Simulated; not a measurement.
Species: neutral flerovium. Configuration: [Rn] 5f14 6d10 7s2 7p2 (a chosen configuration; the ground configuration is not known).

Method: scalar-relativistic Kohn-Sham, BLYP, spin-unpolarised, spherical densities, finite nucleus; Fermi nuclear charge, rms radius 6.1 fm (estimated from 0.836 A^(1/3) + 0.57 fm); computed with a radial shooting solver on a logarithmic mesh with Libxc functionals.

Energy parts (eV):
total: -1339685.30
kinetic: 1802248.39
electron-nucleus: -3596234.77
Hartree: 473568.76
exchange-correlation: -19267.67

Orbitals (lengths in bohr, moments of r in powers of bohr):
| orbital | occ. | eigenvalue (eV) | <r> |
|---|---|---|---|
| 1s | 2 | -201841.4 | 0.009468 |
| 2s | 2 | -41465.29 | 0.03979 |
| 2p | 6 | -30735.44 | 0.04059 |
| 3s | 2 | -11163.72 | 0.1042 |
| 3p | 6 | -8309.133 | 0.1145 |
| 3d | 10 | -6640.711 | 0.1059 |
| 4s | 2 | -3218.576 | 0.2221 |
| 4p | 6 | -2295.875 | 0.2511 |
| 4d | 10 | -1661.769 | 0.2595 |
| 4f | 14 | -1082.047 | 0.2458 |
| 5s | 2 | -850.8635 | 0.4369 |
| 5p | 6 | -542.2718 | 0.5082 |
| 5d | 10 | -309.7420 | 0.5719 |
| 6s | 2 | -162.2677 | 0.8826 |
| 5f | 14 | -98.1769 | 0.6725 |
| 6p | 6 | -77.3487 | 1.105 |
| 6d | 10 | -16.9649 | 1.546 |
| 7s | 2 | -15.3402 | 2.171 |
| 7p | 2 | -3.1767 | 3.625 |

The highest occupied level is 7p at -3.177 eV. The electron density at the nucleus is 4.89e+07 e/bohr^3 (large components only).

Run time: the calculation behind this needed 0.2 s of wall time on one thread (processor not recorded).
